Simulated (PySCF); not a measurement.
Work out the structure from these simulated measurements.

Formula: C3H14AlNOSi.

* NMR, other nuclei: isotropic shieldings of nuclei other than C and H, by class: 213 (1 N), 301 (1 O), 440 (1 Al), 407 (1 Si) ppm [GIAO KT2/pcSseg-1]
* Polarisability: 105.3 au [B3LYP/def2-SVPD]
* Dipole: 5.20 D [B3LYP/def2-SVPD]
* 1H NMR: chemical shifts (computed TMS as zero) by class: 5.30 (3 H), 4.06 (2 H), 2.42 (9 H) ppm [GIAO KT2/pcSseg-1]
* Rotational structure: rotational constants A, B, C: 3.233, 0.884, 0.826 GHz [PBE0-D3(BJ)/def2-SVP]
* 13C NMR: chemical shifts (computed TMS as zero) by class: 46.8 (3 C) ppm [GIAO KT2/pcSseg-1]
* Valence photoelectron: vertical ionisation energy: 9.08 eV [ΔSCF B3LYP/def2-SVPD]

The electronic properties come from PySCF, for the isolated species, density fitting. Levels stand in brackets. Isolated species at its PBE0-D3(BJ)/def2-SVP geometry (one conformer only). NMR classes are plain means over equivalent atoms (diastereotopic ones count apart unless rotation or inversion swaps them), as if these changed places fast.

Question: Propose a structure and show how it fits.

Answer: Numbering: `[CH3:1][N+:2]([CH3:3])([CH3:4])[AlH2-:5][O:6][SiH3:7]`. 3 carbons fall into 1 class: N-methyl carbon [C1/C3/C4] (46.8 ppm, 3 C, up to 2.7 ppm apart in this geometry). Hydrogen classes from least to most shielded: 3 H on an oxygen-bound silicon, Si7 (5.30 ppm), 2 H on an aluminium bonded to N, O and 2 H, Al5 (4.06 ppm), 9 H on 3 N-methyl carbons, C1/C3/C4 (2.42 ppm, a mean of values up to 1.3 ppm apart in this geometry). The other shieldings belong to: 213 ppm, nitrogen bonded to Al and 3 C [N2]; 301 ppm, oxygen bonded to Al and Si [O6]; 440 ppm, aluminium bonded to N, O and 2 H [Al5]; 407 ppm, oxygen-bound silicon [Si7]. The first electron is taken from the HOMO, whose largest Löwdin shares are 0.27 on the aluminium bonded to N, O and 2 H, 0.22 on each of 2 atoms of one kind (Al–H hydrogen) and 0.18 on the oxygen bonded to Al and Si. By its constants the optimised geometry is an asymmetric top. Structure: `[N+]([AlH2-][O][SiH3])(C)(C)C`. The assignments are read from this structure; whether some other isomer fits the data as well wasn't checked.

Conformer computed: `[CH3:1][N+:2]([CH3:3])([CH3:4])[AlH2-:5][O:6][SiH3:7]`: C1–N2–Al5–O6 60°, N2–Al5–O6–Si7 173°.

Wall-clock times with 21 atoms in the input: KT2/pcSseg-1 NMR shielding, 40 s; PBE0-D3(BJ)/def2-SVP geometry optimisation, 3 min; TDDFT B3LYP/def2-SVPD, 5.4 min. They ran on one thread of Arm Neoverse V2. Each time covers all that its run computed. The hosts were shared with other jobs.
